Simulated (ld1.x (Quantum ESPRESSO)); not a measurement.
## Plane-wave convergence, TM potential for K (Z = 19)

- Element: potassium
- Generator: ld1.x (Quantum ESPRESSO) 7.5
- Type: norm-conserving Troullier–Martins (Kleinman–Bylander form)
- Functional: LDA (PZ)
- Relativity: scalar-relativistic
- Frozen core: [Ne]
- Valence charge: 9
- Reference configuration: 3s2 3p6 3d0 4s0 4p1
- Partial waves: 3s (bound): rc 1.55 bohr; 3d (bound, empty): rc 4.20 bohr; 3p (bound): rc 1.35 bohr
- Local potential: the p channel
- Core correction: none

Occupied shells without a wave of their own: 4p. They enter only through the test configuration that unscreens the potential.

The pseudo-atom Hamiltonian at the reference potential is diagonalised in spherical Bessel functions j_l(qr) that vanish at 20 bohr, with q² up to the cutoff. All-electron valence levels (Ry): 3s -2.6959, 4s -0.2273, 3d -0.0379, 3p -1.4930, 4p -0.1037.

Question: How do the lowest levels (Ry) of each channel move with the cutoff, and are there ghosts?

Answer:

```tsv
cutoff (Ry)	s #1	s #2	s #3	d #1	p #1	p #2	f #1	f #2	Σ f·Δε (mRy)
8	-2.5714	-0.2234	-0.0263	-0.0336	-1.1957	-0.0909	0.0572	0.1722	2046.0
15	-2.6131	-0.2248	-0.0267	-0.0373	-1.4604	-0.1020	0.0572	0.1722	363.4
25	-2.6809	-0.2286	-0.0278	-0.0373	-1.4899	-0.1035	0.0572	0.1722	49.4
45	-2.6915	-0.2292	-0.0280	-0.0373	-1.4920	-0.1036	0.0572	0.1722	15.2
60	-2.6949	-0.2294	-0.0280	-0.0373	-1.4929	-0.1036	0.0572	0.1722	3.1
90	-2.6958	-0.2295	-0.0281	-0.0373	-1.4930	-0.1036	0.0572	0.1722	0.6
400	-2.6959	-0.2295	-0.0281	-0.0373	-1.4931	-0.1037	0.0572	0.1722	0.0
```

Result: no extra level below or beside the all-electron valence levels (s, d, p, f tested); 10 mRy is reached at 50 Ry and 1 mRy at 70 Ry.

Timing: the calculation behind this took 1.6 s on one thread (processor not recorded).
